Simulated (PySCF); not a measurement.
This PySCF input asks for the NMR shieldings of `InChI=1S/C5H12N.Ga.2H/c1-4-5-6(2)3;;;/h1,4-5H2,2-3H3;;;`; the geometry comes from GFN2-xTB.

```python
import basis_set_exchange as bse
import numpy as np
from pyscf import gto, dft
from pyscf.prop import nmr

atoms = """
C    -1.432749    1.458720   -0.241986
N    -0.647784    0.266046    0.047242
C    -1.508749   -0.761537    0.617430
C     0.018904   -0.221815   -1.165755
C     1.187049   -1.136926   -0.806706
C     2.163227   -0.384665    0.112848
Ga    0.974941    0.653106    1.391111
H    -2.219542    1.256676   -0.977736
H    -0.772915    2.239490   -0.623189
H    -1.886825    1.819682    0.682005
H    -1.989086   -0.366319    1.513776
H    -0.905863   -1.620714    0.912599
H    -2.277330   -1.083489   -0.095041
H    -0.701273   -0.725974   -1.825427
H     0.422629    0.649998   -1.690144
H     0.815287   -2.034060   -0.305228
H     1.673228   -1.462555   -1.731603
H     2.761098    0.304351   -0.501732
H     2.876145   -1.096525    0.542262
H     0.431962    0.052203    2.722405
H     1.008726    2.211252    1.422398
"""
names = dict.fromkeys(["C", "N", "Ga", "H"], "pcSseg-1")
basis = {el: gto.basis.parse(bse.get_basis(n, elements=[el], fmt="nwchem")) for el, n in names.items()}
mol = gto.M(atom=atoms, basis=basis, charge=0, verbose=0)
mf = dft.RKS(mol, xc="PBE0")
mf.grids.level = 2
mf.grids.alignment = dft.numint.BLKSIZE   # the property module wants whole blocks of grid points
mf.conv_tol = 1e-9
mf.kernel()

calc = nmr.RKS(mf)   # GIAO
C = mf.mo_coeff
Co = C[:, mf.mo_occ > 0]
resp = mf.gen_response(singlet=True, hermi=2)
def vind(x):   # induced exchange potential for any number of trial vectors
    d = np.einsum("pi,xij,qj->xpq", C, 2 * x.reshape(-1, C.shape[1], Co.shape[1]), Co, optimize=True)
    return np.einsum("xpq,pi,qj->xij", resp(d - d.transpose(0, 2, 1)), C, Co, optimize=True).ravel()
mo1, _ = nmr.rhf.solve_mo1(calc, with_cphf=vind)
sigma = calc.kernel(mo1)
for i, s in enumerate(sigma):   # ppm
    print("%2d %-2s %9.2f" % (i, mol.atom_pure_symbol(i), np.trace(s) / 3))
```

Task: What are the results?

Result: 
```
 0 C     134.77
 1 N     218.89
 2 C     138.59
 3 C     120.20
 4 C     155.77
 5 C     174.93
 6 Ga   1403.95
 7 H      29.42
 8 H      28.93
 9 H      28.87
10 H      29.13
11 H      28.69
12 H      30.02
13 H      29.33
14 H      29.28
15 H      29.84
16 H      29.55
17 H      30.80
18 H      30.71
19 H      27.17
20 H      27.14
```

These numbers come from an equivalent density-fitted implementation of the same equations, which agrees with the script to about 0.01 ppm for H and up to a few tenths of a ppm for heavy atoms, so last digits may differ.

Relativistic effects, spin–orbit coupling among them, are left out; they matter for Ga and for the light atoms bonded to it.

Size and cost of the density-fitted run: 213 basis functions, 50 s wall time on 1 thread of an Arm Neoverse V1, shared host.
